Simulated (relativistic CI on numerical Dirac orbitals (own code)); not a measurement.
Radial parameters of Ts80+

Method of calculation: Dirac-Coulomb-Breit CI, KLI orbitals optimised for each configuration, model QED, unscaled Slater integrals (own radial code, finite nucleus).

Slater integrals F^k, G^k are unscaled and averaged over j, outside the closed core [Ar] 3d10; ζ comes from projecting the Hamiltonian with its Breit term on Σ l·s of the shell.

- 4s2.4p6.4d: ζ(4d) = 654970 cm⁻¹; <r>(4d) = 0.2177, <r^2>(4d) = 0.05445 (bohr units).
- 4s2.4p6.4f: ζ(4f) = 150970 cm⁻¹; <r>(4f) = 0.1978, <r^2>(4f) = 0.04393 (bohr units).
- 4s2.4p5.4d2: ζ(4p) = 6.5165e+06, F^2(4d,4d) = 452430, F^4(4d,4d) = 308050, F^2(4p,4d) = 450430, G^1(4p,4d) = 544000, G^3(4p,4d) = 348710, ζ(4d) = 654300 cm⁻¹; <r>(4p) = 0.2142, <r^2>(4p) = 0.05263, <r>(4d) = 0.2177, <r^2>(4d) = 0.05445 (bohr units).

Give the Racah parameters of the d shell in 4s2.4p5.4d2.

B = F²/49 − 5F⁴/441 = 5741 cm⁻¹ and C = 35F⁴/441 = 24449 cm⁻¹.

Averages of the first 10 configurations, taken without configuration mixing, which lowers the lowest level and can move excited configurations by several eV; other configurations of the list can lie among them:

| Configuration | Parity | States | Average energy above the lowest level (eV) |
| --- | --- | --- | --- |
| 4s2.4p6.4d | even | 10 | 124.1 |
| 4s2.4p6.4f | odd | 14 | 623.6 |
| 4s2.4p5.4d2 | odd | 270 | 985.4 |
| 4s2.4p5.4d.4f | even | 840 | 1480.3 |
| 4s.4p6.4d2 | even | 90 | 2046.4 |
| 4s.4p6.4d.4f | odd | 280 | 2541.2 |
| 4s2.4p6.5s | even | 2 | 1750.9 |
| 4s2.4p6.5p | odd | 6 | 2233.6 |
| 4p6.4d3 | even | 120 | 3978.6 |
| 4p5.4d4 | odd | 1260 | 4835.2 |

Cost: the calculation behind this took 2.6 s of wall time on one thread of Arm Neoverse N1. The host was shared with other jobs.
